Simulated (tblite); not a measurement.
Parent: `[F:1][C@H:2]([SiH3:3])[SiH2:4][CH2:5][Cl:6]` with F1–C2–Si4–C5 63°, C2–Si4–C5–Cl6 179°, C2H8ClFSi2.

Computed geometry: GFN2-xTB, gas phase. One conformer each, not checked by frequencies here.

```csv
coordinate of the parent,value
F1–C2,1.404 Å
C2–Si3,1.921 Å
C2–Si4,1.919 Å
Si4–C5,1.908 Å
C5–Cl6,1.785 Å
F1–C2–Si3,107.4°
F1–C2–Si4,107.0°
Si3–C2–Si4,118.9°
C2–Si4–C5,107.1°
Si4–C5–Cl6,108.7°
```

Problem. How does the shared frame change in `[F:1][C@H:2]([SiH2:3][CH2:4][Cl:5])[SiH2:6][C:7]([F:8])([F:9])[F:10]` with F1–C2–Si3–C4 178°, C2–Si3–C4–Cl5 -173°, F1–C2–Si6–C7 -172°, C3H7ClF4Si2? Atoms pair as F1 = F1, C2 = C2, Si3 = Si6, Si4 = Si3, C5 = C4, Cl6 = Cl5 (parent first).

Solution. 
```
    parent    relative  value in the relative  change
     F1–C2       F1–C2                1.402 Å  -0.002
    C2–Si3      C2–Si6                1.910 Å  -0.011
    C2–Si4      C2–Si3                1.940 Å  +0.021
    Si4–C5      Si3–C4                1.905 Å  -0.003
    C5–Cl6      C4–Cl5                1.787 Å  +0.002
 F1–C2–Si3   F1–C2–Si6                 106.5°    -0.9
 F1–C2–Si4   F1–C2–Si3                 105.0°    -2.0
Si3–C2–Si4  Si6–C2–Si3                 120.8°    +1.9
 C2–Si4–C5   C2–Si3–C4                 111.3°    +4.2
Si4–C5–Cl6  Si3–C4–Cl5                 106.1°    -2.6
```

Of the parent's bonds, C2–Si4 changes most (+0.021 Å). Bonds of the relative outside the shared frame: Si6–C7 1.953, C7–F8 1.350, C7–F9 1.344, C7–F10 1.353 Å. Point group C1 → C1.

Problem. How does the shared frame change in `[CH:1]#[C:2][SiH2:3][C@@H:4]([F:5])[SiH2:6][CH2:7][Cl:8]` with C2–Si3–C4–F5 170°, Si3–C4–Si6–C7 59°, C4–Si6–C7–Cl8 58°, C4H8ClFSi2? Atoms pair as F1 = F5, C2 = C4, Si3 = Si3, Si4 = Si6, C5 = C7, Cl6 = Cl8 (parent first).

Solution. 
```tsv
parent	relative	value in the relative	change
F1–C2	F5–C4	1.405 Å	+0.001
C2–Si3	C4–Si3	1.929 Å	+0.008
C2–Si4	C4–Si6	1.915 Å	-0.004
Si4–C5	Si6–C7	1.909 Å	+0.001
C5–Cl6	C7–Cl8	1.783 Å	-0.002
F1–C2–Si3	F5–C4–Si3	107.0°	-0.4
F1–C2–Si4	F5–C4–Si6	106.8°	-0.2
Si3–C2–Si4	Si3–C4–Si6	118.6°	-0.3
C2–Si4–C5	C4–Si6–C7	108.1°	+1.0
Si4–C5–Cl6	Si6–C7–Cl8	108.9°	+0.2
```

Of the parent's bonds, C2–Si3 changes most (+0.008 Å). Bonds of the relative outside the shared frame: C1≡C2 1.203, C2–Si3 1.849 Å. Point group C1 → C1.

Problem. How does the shared frame change in `[F:1][C@H:2]([SiH2:3][CH2:4][Cl:5])[SiH2:6][C:7]([Cl:8])([Cl:9])[Cl:10]` with F1–C2–Si3–C4 172°, C2–Si3–C4–Cl5 -175°, F1–C2–Si6–C7 -148°, C3H7Cl4FSi2? Atoms pair as F1 = F1, C2 = C2, Si3 = Si6, Si4 = Si3, C5 = C4, Cl6 = Cl5 (parent first).

Solution. 
```tsv
parent	relative	value in the relative	change
F1–C2	F1–C2	1.405 Å	+0.001
C2–Si3	C2–Si6	1.915 Å	-0.006
C2–Si4	C2–Si3	1.932 Å	+0.013
Si4–C5	Si3–C4	1.906 Å	-0.002
C5–Cl6	C4–Cl5	1.787 Å	+0.002
F1–C2–Si3	F1–C2–Si6	105.1°	-2.3
F1–C2–Si4	F1–C2–Si3	103.8°	-3.2
Si3–C2–Si4	Si6–C2–Si3	121.3°	+2.4
C2–Si4–C5	C2–Si3–C4	112.1°	+5.0
Si4–C5–Cl6	Si3–C4–Cl5	106.5°	-2.2
```

Of the parent's bonds, C2–Si4 changes most (+0.013 Å). Bonds of the relative outside the shared frame: Si6–C7 1.944, C7–Cl8 1.772, C7–Cl9 1.774, C7–Cl10 1.774 Å. Point group C1 → C1.

Run times: 4 timed runs behind this (GFN2-xTB geometry optimisation; inputs of 14 to 17 atoms) took 0.96 to 3.6 s of wall time each, on one thread of Arm Neoverse N1. The hosts were shared with other jobs, which can slow a run.
